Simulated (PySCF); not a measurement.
**Adiabatic ionisation energy: calculation against experiment**

Energies: ωB97X-D3(BJ)/ma-def2-TZVP (PySCF, density fitting, integration grid level 2) on PBE0-D3(BJ)/def2-SVP structures. Zero-point energies come from unscaled PBE0-D3(BJ)/def2-SVP harmonic frequencies.

```tsv
molecule	computed / eV	measured / eV	difference
methyl diselenide, C[Se][Se]C (C2H6Se2)	7.99	8.10	-0.11
1-butene, C=CCC (C4H8)	9.37	9.55	-0.18
Fc1ccc(F)nn1 (C4H2F2N2)	9.53	10.17	-0.64
tribromofluoromethane, FC(Br)(Br)Br (CBr3F)	10.74	10.67	0.07
chlorine molecule, ClCl (Cl2)	11.53	11.48	0.05
trifluoroacetic acid, O=C(O)C(F)(F)F (C2HF3O2)	11.50	11.50	0.00
germanium tetrachloride, [Cl][Ge]([Cl])([Cl])[Cl] (Cl4Ge)	11.52	11.70	-0.18
```

Measured values: NIST Chemistry WebBook, evaluated or the median of agreeing entries. Mean signed difference -0.14 eV, mean absolute 0.18 eV, over these rows.

3,6-difluoropyridazine: the gap is larger than usual, and may come from another state, site, conformer or species, from an onset or band maximum that doesn't mark the energy named, from the functional or basis, or from an outlying measurement.

Notes. germanium tetrachloride: Cl1 and Cl3 are equivalent in the parent, but the relaxed radical cation is symmetry-broken (Td to C2v), as a Jahn-Teller-type distortion or an artefact of the method; its spin populations, distances and adiabatic value belong to that structure.

**Question.** What do calculation and experiment give for 2-fluorobenzonitrile, `N#Cc1ccccc1F` (C7H4FN)?

**Answer.** Computed 9.63 eV, measured 9.78 eV.

Time and hardware: 8 timed runs behind this (inputs of 2 to 13 atoms) needed 15 s to 36 min of wall time each (median 17 min), on one thread of various Arm Neoverse processors. The hosts were shared with other jobs, which can slow a run.
